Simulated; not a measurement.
Problem. All-electron calculation, Dirac Kohn-Sham, PBEsol, spin-unpolarised, spherical densities, finite nucleus; open shells are shared between the two j in proportion to 2j + 1; Fermi nuclear charge, rms radius of each element as measured or else 0.836 A^(1/3) + 0.57 fm. Program: a radial shooting solver on a logarithmic mesh with Libxc functionals. Each species is in its NIST ground configuration. Rank At4+, Rn4+, Pa4+, Tl4+, Pb4+, Bi4+, Ra4+, Po4+, Th4+, Ac4+, Fr4+, U4+ by radius at which the density is 0.001 e/bohr^3 (bohr), largest first.

Solution. Fr4+ 3.56, Ra4+ 3.55, Rn4+ 3.54, Ac4+ 3.53, Th4+ 3.50, At4+ 3.47, Pa4+ 3.47, U4+ 3.43, Po4+ 3.27, Bi4+ 3.19, Tl4+ 3.04, Pb4+ 3.00.

Time and hardware: 24 timed runs behind this took 0.15 to 0.19 s of wall time each (median 0.17 s), on one thread (processor not recorded).
